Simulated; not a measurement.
Dipole-allowed excitations along the series with 86 electrons in [Rn]. Calculated with a radial shooting solver on a logarithmic mesh with Libxc functionals: scalar-relativistic Kohn-Sham, LDA (Slater exchange, Perdew-Wang correlation), spin-polarised, spherical densities, finite nucleus; Fermi nuclear charge, rms radius of each element as measured or else 0.836 A^(1/3) + 0.57 fm. Time-dependent linear response with the Hartree and adiabatic LDA kernel, continuum included through the Sternheimer equations, no spin-orbit coupling, so fine structure and intercombination lines are absent. Lines are the poles of the dipole polarisability below minus the highest occupied eigenvalue, found on a grid refined at the orbital gaps; the lowest seven at most are given, and weak or close lines can be missed. The first line takes the name of the lowest orbital gap if no other gap lies below it; otherwise a line is named after a gap within 0.6 % of it, if that gap stands alone.

species  -e(HOMO) (eV)  lowest orbital gap (eV)      first line (eV)        f  strongest line (eV)  its f  static alpha (bohr^3)
Th4+            55.281             6p-6d 23.575  28.055 (unassigned)     6.67            the first   6.67                  7.683
Pa5+            70.241             6p-6d 26.700       25.987 (6p-6d)  0.00550  32.227 (unassigned)   6.43                  6.100
U6+             86.292             6p-6d 29.791       34.875 (6p-6d)     3.32  37.133 (unassigned)   3.94                  4.970

Timing: 3 timed runs behind this needed 11 to 14 s of wall time each, on one thread (processor not recorded).
